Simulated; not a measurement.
Reactions of `[CH3][GeH2][SiH2]N`.

Calculated with an electronic-structure code (gas phase, PBE0-D4/def2-TZVP geometries, no zero-point term in ΔE). CCSD(T)/CBS adds triple-zeta CCSD(T) − MP2 to the extrapolated MP2 energy (def2 sets, frozen cores). This one scheme is used for every species. Functionals use def2-TZVPP. Elements past krypton have def2 core potentials. For Ge, I, Te outer-core shells are correlated without core-valence functions, which leaves a few kJ/mol of doubt a bond. Scalar relativity is left out up to krypton. Each species was taken in one conformer, which may not be the lowest.

```csv
reaction,PBE0-D4 (kJ/mol),B2PLYP (kJ/mol)
`[CH3][GeH2][SiH2]N` → `[GeH2]` + `C[SiH2]N`,175,152
`[CH3][GeH2][SiH2]N` + HCl → `[CH3][GeH2][SiH2]Cl` + NH₃,-60,-57
`[CH3][GeH2][SiH2]N` + H₂ → `N[SiH3]` + `[CH3][GeH3]`,-5,-18
`[CH3][GeH2][SiH2]N` → `[CH3][GeH3]` + `N[SiH]`,174,151
`[CH3][GeH2][SiH2]N` + HCl → `N[SiH2][GeH2][Cl]` + CH₄,-101,-103
`[CH3][GeH2][SiH2]N` → `C[N]([SiH3])[GeH3]`,79,69
`[CH3][GeH2][SiH2]N` + HI → `[CH3][GeH2][I]` + `N[SiH3]`,-77,-86
`[CH3][GeH2][SiH2]N` + NH₃ → `N[SiH2][GeH2][NH2]` + CH₄,-13,-18
`[CH3][GeH2][SiH2]N` + `CC[TeH]` → `CC[Te]C` + `N[SiH2][GeH3]`,18,17
`[CH3][GeH2][SiH2]N` + CH₄ → `C[SiH2][GeH2][CH3]` + NH₃,41,48
```

Q: Give the CCSD(T)/CBS values in the same order. (Estimate.)

A: The calculation gave: 164, -58, -9, 163, -96, 71, -84, -13, 15, 43 kJ/mol.

Largest T1 diagnostic: 0.015, for `N[SiH]`.

Wall-clock times of runs on species here (2 to 14 atoms): PBE0-D4/def2-TZVPP single point (20 runs), 0.05 to 20 s each on 2 to 4 threads, plus one NVIDIA H100 GPU for one of the runs; PBE0-D4/def2-TZVP vibrational analysis (17 runs), 0.15 s to 9.5 min each on 2 to 4 threads. They ran on various AMD EPYC, Arm Neoverse and Intel Xeon processors (where recorded). Some hosts and some GPUs were shared, and the program was a development build.
